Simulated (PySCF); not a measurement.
C3H5, charge +1, singlet, geometry from GFN2-xTB (a state made from the parent by changing its charge), atoms displaced at random by about 0.03 Å a coordinate; PBE0/cc-pVDZ, gradient in PySCF.

Input for PySCF:
```python
from pyscf import gto, scf, dft

mol = gto.M(
    atom='''
C     1.295513   -0.078391    0.216375
C     0.098473    0.004149    0.030061
C    -1.281791    0.080268   -0.219424
H     1.866235   -0.996633    0.539662
H     2.031339    0.714989    0.195561
H    -1.562779    1.154702   -0.228986
H    -1.546922   -0.328101   -1.193431
H    -1.851414   -0.335628    0.616907
''',
    basis='cc-pvdz',
    charge=1,
    spin=0,
    verbose=4,
)

mf = dft.RKS(mol)
mf.xc = 'pbe0'
mf.kernel()
g = mf.nuc_grad_method()
grad = g.kernel()
```

Q: Write the output that PySCF gives for this input, abridged.

A: 
```
PySCF version 2.14.0

[INPUT] verbose = 4
[INPUT] num. atoms = 8
[INPUT] num. electrons = 22
[INPUT] charge = 1
[INPUT] spin (= nelec alpha-beta = 2S) = 0
[INPUT] symmetry False subgroup None
[INPUT] Mole.unit = angstrom
[INPUT] Symbol           X                Y                Z      unit          X                Y                Z       unit  Magmom
[INPUT]  1 C      1.295513000000  -0.078391000000   0.216375000000 AA    2.448164760814  -0.148137520631   0.408889490203 Bohr   0.0
[INPUT]  2 C      0.098473000000   0.004149000000   0.030061000000 AA    0.186087000664   0.007840473691   0.056807057031 Bohr   0.0
[INPUT]  3 C     -1.281791000000   0.080268000000  -0.219424000000 AA   -2.422233938932   0.151684536567  -0.414651265157 Bohr   0.0
[INPUT]  4 H      1.866235000000  -0.996633000000   0.539662000000 AA    3.526673034078  -1.883363416704   1.019813379835 Bohr   0.0
[INPUT]  5 H      2.031339000000   0.714989000000   0.195561000000 AA    3.838674376148   1.351133392077   0.369556730646 Bohr   0.0
[INPUT]  6 H     -1.562779000000   1.154702000000  -0.228986000000 AA   -2.953224303222   2.182070535488  -0.432720826360 Bohr   0.0
[INPUT]  7 H     -1.546922000000  -0.328101000000  -1.193431000000 AA   -2.923258916064  -0.620021031196  -2.255257738566 Bohr   0.0
[INPUT]  8 H     -1.851414000000  -0.335628000000   0.616907000000 AA   -3.498665403185  -0.634244999736   1.165785274327 Bohr   0.0

nuclear repulsion = 65.5043489526849
number of shells = 30
number of NR pGTOs = 113
number of NR cGTOs = 67
basis = cc-pvdz
ecp = {}

******** <class 'pyscf.dft.rks.RKS'> ********
method = RKS
initial guess = minao
damping factor = 0
level_shift factor = 0
DIIS = <class 'pyscf.scf.diis.CDIIS'>
diis_start_cycle = 1
diis_space = 8
diis_damp = 0
SCF conv_tol = 1e-09
SCF conv_tol_grad = None
SCF max_cycles = 50
direct_scf = True
direct_scf_tol = 1e-13
XC library pyscf.dft.libxc version 7.1.2
    S. Lehtola, C. Steigemann, M. J. T. Oliveira, and M. A. L. Marques,  SoftwareX 7, 1–5 (2018)
XC functionals = pbe0
    C. Adamo and V. Barone,  J. Chem. Phys. 110, 6158 (1999)
    M. Ernzerhof and G. E. Scuseria,  J. Chem. Phys. 110, 5029 (1999)
radial grids:
    Treutler-Ahlrichs [JCP 102, 346 (1995); DOI:10.1063/1.469408] (M4) radial grids

becke partition: Becke, JCP 88, 2547 (1988); DOI:10.1063/1.454033
pruning grids: <function nwchem_prune>
grids dens level: 3
symmetrized grids: False
atomic radii adjust function: <function treutler_atomic_radii_adjust>
small_rho_cutoff = 0
Set gradient conv threshold to 3.16228e-05
Initial guess from minao.
tot grids = 91400
init E= -117.420141793159
  HOMO = -0.334559012153326  LUMO = -0.155418046292603  gap/eV = 4.87467
cycle= 1 E= -116.776064143413  delta_E= 0.644  |g|= 0.289  |ddm|= 2.83
  HOMO = -0.572331016346136  LUMO = -0.380623013079475  gap/eV = 5.21664
cycle= 2 E= -116.755096860665  delta_E= 0.021  |g|= 0.416  |ddm|= 0.616
  HOMO = -0.561330368996421  LUMO = -0.347425544455208  gap/eV = 5.82065
cycle= 3 E= -116.796733495992  delta_E= -0.0416  |g|= 0.0614  |ddm|= 0.313
  HOMO = -0.563606729614657  LUMO = -0.348586843532043  gap/eV = 5.85099
cycle= 4 E= -116.79780662471  delta_E= -0.00107  |g|= 0.0185  |ddm|= 0.0724
  HOMO = -0.562537872823373  LUMO = -0.346799318117547  gap/eV = 5.87055
cycle= 5 E= -116.797898569191  delta_E= -9.19e-05  |g|= 0.0045  |ddm|= 0.0161
  HOMO = -0.561861655738131  LUMO = -0.346236550880786  gap/eV = 5.86746
cycle= 6 E= -116.79790395244  delta_E= -5.38e-06  |g|= 0.00103  |ddm|= 0.00379
  HOMO = -0.562120078924699  LUMO = -0.346426537701987  gap/eV = 5.86932
cycle= 7 E= -116.797904238311  delta_E= -2.86e-07  |g|= 0.000208  |ddm|= 0.00103
  HOMO = -0.56208932836224  LUMO = -0.346388600006184  gap/eV = 5.86952
cycle= 8 E= -116.797904255748  delta_E= -1.74e-08  |g|= 3.97e-05  |ddm|= 0.000278
  HOMO = -0.562093722267977  LUMO = -0.346389373772464  gap/eV = 5.86961
cycle= 9 E= -116.797904256343  delta_E= -5.96e-10  |g|= 5.27e-06  |ddm|= 5.56e-05
  HOMO = -0.562094028414104  LUMO = -0.346388994839907  gap/eV = 5.86963
Extra cycle  E= -116.797904256349  delta_E= -5.23e-12  |g|= 3.93e-06  |ddm|= 7.74e-06
converged SCF energy = -116.797904256349

******** <class 'pyscf.grad.rks.Gradients'> for <class 'pyscf.dft.rks.RKS'> ********
unit = Eh/Bohr
grid_response = False
--------------- RKS gradients ---------------
         x                y                z
0 C    -0.1065118760     0.0266016622    -0.0261216660
1 C     0.0924929442    -0.0058970479     0.0155578077
2 C    -0.0026920842    -0.0029289759     0.0017301844
3 H     0.0154162069    -0.0044672712     0.0054980785
4 H    -0.0036400004    -0.0177928079     0.0041721354
5 H    -0.0025005779    -0.0036890115    -0.0014775364
6 H     0.0032730356     0.0046060158     0.0060217432
7 H     0.0041623123     0.0035654090    -0.0053816008
----------------------------------------------
```
